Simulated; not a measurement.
Isolated molecules relaxed with PBE0-D4/def2-TZVP; ΔE leaves out vibrations. CBS: MP2 limit from def2 TZ/QZ plus the TZ coupled-cluster correction, frozen cores. Elements past krypton have def2 core potentials. For Sn outer-core shells are correlated without core-valence functions, which leaves a few kJ/mol of doubt a bond. Each species was taken in one conformer, which may not be the lowest.

Reaction (formal exchange of groups at the Si–Sn bond): `[BH2][SnH]([CH3])[SiH3]` + `BCOC` → `BC([SiH3])OC` + `[BH2][SnH2][CH3]`

```json
{"species": "`[BH2][SnH]([CH3])[SiH3]`", "CCSD/CBS(def2) energy (Eh)": "-571.29772"}
{"species": "`BCOC`", "CCSD/CBS(def2) energy (Eh)": "-180.20842"}
{"species": "`BC([SiH3])OC`", "CCSD/CBS(def2) energy (Eh)": "-470.47902"}
{"species": "`[BH2][SnH2][CH3]`", "CCSD/CBS(def2) energy (Eh)": "-281.01042"}
```

Task: Work out ΔE.

Result: ΔE = (-470.47902) + (-281.01042) − (-571.29772) − (-180.20842) = 0.01670 Eh = +43.8 kJ/mol. CCSD(T)/CBS gives +39.5 kJ/mol.

Largest T1 diagnostic among the species: 0.013.

In def2-TZVPP, CCSD(T) changes the Hartree–Fock value by −21.8 kJ/mol (the triples alone add −4.3 kJ/mol) and MP2 changes it by −20.6 kJ/mol. The D4 term adds −4.7 kJ/mol with B3LYP and −2.2 kJ/mol with PBE0; it sums over pairs of atoms, weighted by their polarisabilities, and B3LYP, whose exchange is more repulsive, gets the larger term. From PBE to PBE0 (25 % exact exchange), in def2-TZVPP and without D4, ΔE moves by +4.4 kJ/mol.

B3LYP here is the variant with VWN-RPA as its local correlation; programs differ in this.

Wall-clock times of runs on species here (10 to 14 atoms): PBE0-D4/def2-TZVPP single point (4 runs), 3.2 to 3.9 s each on 2 to 4 threads; PBE0-D4/def2-TZVP relaxation (4 runs), 20 to 51 s each on 2 to 4 threads; CCSD(T)/def2-TZVPP single point (4 runs), 1.9 to 4.9 min each on 2 to 4 threads; PBE0-D4/def2-TZVP vibrational analysis (2 runs), 2.4 to 2.5 min each on 2 threads. They ran on Arm Neoverse V1 or Intel Xeon Platinum 8559C. The hosts were shared, so the times are rough. The program was a development build.
